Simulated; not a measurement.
Series: 14-atom H-ended SiSn nanodots. Gas-phase values, no solvent. Each species was relaxed from one start; no search for lower structures was made at this level. In the def2 sets, heavy atoms carry core potentials. All members: neutral, multiplicity 1. Level: PBE-D3(BJ)/def2-SVP.  The sites of the replaced atoms aren't shown; other arrangements give other values. Orbital energies are measured against the vacuum level.

```csv
species,k (number of Sn atoms),HOMO (eV)
Si14H20 nanodot,0,-6.34
"Si13Sn1H20 nanodot, form with Sn on one chosen set of sites",1,-6.27
"Si12Sn2H20 nanodot, form with Sn on one chosen set of sites",2,withheld
"Si11Sn3H20 nanodot, form with Sn on one chosen set of sites",3,-6.17
"Si10Sn4H20 nanodot, form with Sn on one chosen set of sites",4,-6.17
"Si8Sn6H20 nanodot, form with Sn on one chosen set of sites",6,-6.08
```

Task: Fit HOMO = a + b·x to the 5 complete rows by least squares, with x = k, the number of Sn atoms. Give a, b and the rms residual, and predict the withheld value.

Result: Means of the 5 rows: x̄ = 2.8, ȳ = -6.206 eV. Σ(x − x̄)² = 22.8 and Σ(x − x̄)(y − ȳ) = 0.944, so b = 0.041 and a = ȳ − b·x̄ = -6.321 eV. The rms residual is 0.017 eV. At x = 2 the line gives -6.24 eV. The run for Si12Sn2H20 nanodot, form with Sn on one chosen set of sites gave -6.22 eV, so the line is off by 0.02 eV, within twice the rms residual.

Codes: unnamed code.
